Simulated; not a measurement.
Reactions of `C[O][AlH][SiH2]S`.

Calculated with an electronic-structure code (gas phase, PBE0-D4/def2-TZVP geometries, no zero-point term in ΔE). CCSD(T)/CBS is the MP2 limit (def2-TZVPP, def2-QZVPP) plus CCSD(T) − MP2 in def2-TZVPP, frozen cores. This one scheme is used for every species. Functionals use def2-TZVPP. For Br outer-core shells are correlated without core-valence functions, which leaves a few kJ/mol of doubt a bond. Scalar relativity is left out up to krypton. One conformer a species, not always the lowest. Close contacts that the SMILES don't draw, and that count in the energies: S···Al 2.50 Å in `N[SiH2][AlH][SiH2]S`.

```json
{"reaction": "`C[O][AlH][SiH2]S` + HCl → `C[O][AlH][Cl]` + `[SiH3]S`", "HF/CBS(def2) (eV)": "-1.99", "B2PLYP (eV)": "-1.76"}
{"reaction": "`C[O][AlH][SiH2]S` + `O[SiH](F)[SiH2][SiH3]` → `C[O][AlH][SiH2][SiH3]` + `O[SiH](F)[SiH2]S`", "HF/CBS(def2) (eV)": "-0.02", "B2PLYP (eV)": "-0.05"}
{"reaction": "`C[O][AlH][SiH2]S` + `N[SiH2][AlH2]` → `N[SiH2][AlH][SiH2]S` + `C[O][AlH2]`", "HF/CBS(def2) (eV)": "0.07", "B2PLYP (eV)": "-0.16"}
{"reaction": "`C[O][AlH][SiH2]S` + HBr → `C[O][AlH][Br]` + `[SiH3]S`", "HF/CBS(def2) (eV)": "-1.99", "B2PLYP (eV)": "-1.75"}
{"reaction": "`C[O][AlH][SiH2]S` + `COCCO` → `C[O][AlH][O]C` + `OCC[SiH2]S`", "HF/CBS(def2) (eV)": "-2.04", "B2PLYP (eV)": "-2.01"}
{"reaction": "`C[O][AlH][SiH2]S` + NH₃ → `N[SiH2]S` + `C[O][AlH2]`", "HF/CBS(def2) (eV)": "-0.71", "B2PLYP (eV)": "-0.52"}
{"reaction": "`C[O][AlH][SiH2]S` + `O[SiH](F)F` → `F[SiH](F)O[SiH2]S` + `C[O][AlH2]`", "HF/CBS(def2) (eV)": "-1.45", "B2PLYP (eV)": "-1.14"}
{"reaction": "`C[O][AlH][SiH2]S` + `FC[SiH3]` → `FC([SiH3])[SiH2]S` + `C[O][AlH2]`", "HF/CBS(def2) (eV)": "0.14", "B2PLYP (eV)": "0.16"}
```

Give the CCSD(T)/CBS values in the same order. (Estimate.)

Computed: -1.70, -0.06, -0.19, -1.71, -2.00, -0.45, -1.08, 0.16 eV.

Largest T1 diagnostic: 0.014, for `C[O][AlH][SiH2][SiH3]`.

Wall times of runs on species here (2 to 14 atoms): PBE0-D4/def2-TZVPP single point (21 runs), 0.2 to 5.5 s each; PBE0-D4/def2-TZVP vibrational analysis (15 runs), 1.5 s to 3.9 min each. They ran on 2 to 4 threads of various AMD EPYC, Arm Neoverse and Intel Xeon processors (where recorded). Some hosts were shared, so the times are rough. The program was a development build.
